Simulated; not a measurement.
The same path of GeH4O + H2 (8 atoms, charge 0, multiplicity 1) was run 3 times with different band settings. Lost on the way: Ge1–O2, H6–H7. Made: Ge1–H7, O2–H6.

Computed with an electronic-structure code, RKS PBE0-D4/def2-SVP.

Relaxed end points:

```xyz
8
Properties=species:S:1:pos:R:3
Ge -0.288 0.374 -1.187
O 0.751 -0.354 0.072
H -0.120 1.884 -0.990
H -1.755 -0.061 -0.988
H 0.197 -0.063 -2.586
H 0.326 -0.212 2.437
H 0.156 -0.253 3.181
H 0.734 -1.317 0.061
```

```xyz
8
Properties=species:S:1:pos:R:3
Ge -0.426 0.940 -0.577
O 0.388 -1.799 0.825
H -0.759 2.308 -1.206
H -1.685 0.069 -0.558
H 0.685 0.284 -1.412
H 0.453 -1.292 1.641
H 0.081 1.192 0.854
H 1.263 -1.702 0.433
```

Common settings: climbing image yes; spring 5.0 eV/Å²; optimiser quadratic models (default); start path through a guess of the saddle point; iteration limit 60; end points relaxed.

| run | movable images | force threshold |
| --- | --- | --- |
| 1 | 7 | 0.03 eV/Å |
| 2 | 7 | 0.2 eV/Å |
| 3 | 2 | 0.03 eV/Å |

(1) What does each run give, and how far can it be trusted?

Answers

(1) Run 1: converged after 22 iterations, highest image 1.788 eV above the first end. Beside the main top the profile has a ripple of under 15 meV (maxima at images 2, 5), which may be a very shallow well or noise. Neighbouring images differ by up to 1.4 eV, so the band resolves the path poorly. A vibrational analysis at the climbing image gives one clearly imaginary mode, 1333i cm⁻¹: a first-order saddle point.
Run 2: converged after 17 iterations, highest image 1.795 eV above the first end. The threshold of 0.2 eV/Å is loose, so the images may lie well off the minimum-energy path. Beside the main top the profile has a ripple of under 15 meV (maxima at images 2, 5), which may be a very shallow well or noise. Neighbouring images differ by up to 1.4 eV, so the band resolves the path poorly. The order of the stationary point at the top wasn't checked.
Run 3: converged after 38 iterations, highest image 1.788 eV above the first end. Neighbouring images differ by up to 1.8 eV, so the band resolves the path poorly. Another band between the same ends (7 images) ends at a top of the same energy, where a vibrational analysis finds 1 clearly imaginary mode. So few images can step over the top or miss a turn of the path.
The orbitals stay closed-shell, which can raise the energy where a bond breaks towards radicals; this wasn't checked here.

Wall times: PBE0-D4/def2-SVP relaxation (2 runs, 8 atoms), 8.6 to 23 s each; PBE0-D4/def2-SVP vibrational analysis, 35 s; PBE0-D4/def2-SVP path search (3 runs, 8 atoms), 77 s to 2.5 min each. They ran on 2 threads of Arm Neoverse V2. Launch command: `dft run input.yaml --threads 2 --pin off --max-ram 3072MiB --backend cpu --events-out ev --progress --plain --runs-dir out`. This isn't a like-for-like benchmark. The hosts were shared, so the times are rough. The program was a development build.
